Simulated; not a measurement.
# C2H4OZn: where a starting geometry ends

The starting geometry of this gas-phase singlet was optimised with GFN2-xTB.

```xyz
8

C    -1.6834    1.1728    1.2022
C    -1.3724    2.5522    1.2304
O    -1.6461    0.5194    0.1369
Zn   -0.0268    1.7940   -0.1744
H    -1.9235    0.6384    2.1340
H    -1.4091    3.0385    2.1958
H    -1.9328    3.1089    0.4777
H     1.1167    1.2394   -0.9226
```

Predict what it relaxes into with B3LYP-D3(BJ)/def2-SVP.

2 bonds break, leaving `O=C[CH2][ZnH]`. Contacts that open: C1–Zn4 (2.24 → 2.85 Å), O3–Zn4 (2.08 → 3.56 Å).

The energy falls by 0.39 eV over 27 steps:

```json
{"step": "1", "E − E(last) (eV)": "0.390"}
{"step": "4", "E − E(last) (eV)": "0.188"}
{"step": "7", "E − E(last) (eV)": "0.092"}
{"step": "10", "E − E(last) (eV)": "0.071"}
{"step": "13", "E − E(last) (eV)": "0.063"}
{"step": "15", "E − E(last) (eV)": "0.054"}
{"step": "18", "E − E(last) (eV)": "0.021"}
{"step": "21", "E − E(last) (eV)": "0.001"}
{"step": "24", "E − E(last) (eV)": "0.000"}
{"step": "27", "E − E(last) (eV)": "0.000"}
```

Final geometry (Å):

```xyz
8

C    -1.9834    1.0338    1.2739
C    -1.3558    2.3340    0.9408
O    -2.7931    0.4420    0.5949
Zn    0.3311    2.0234   -0.0535
H    -1.6184    0.5800    2.2389
H    -1.0979    2.9079    1.8462
H    -2.0058    2.9234    0.2732
H     1.6460    1.8189   -0.8344
```

Frequencies at the end are all real (lowest 85 cm⁻¹). Run with an electronic-structure code, 44 s on 2 threads of Arm Neoverse V2, with other jobs on the host.
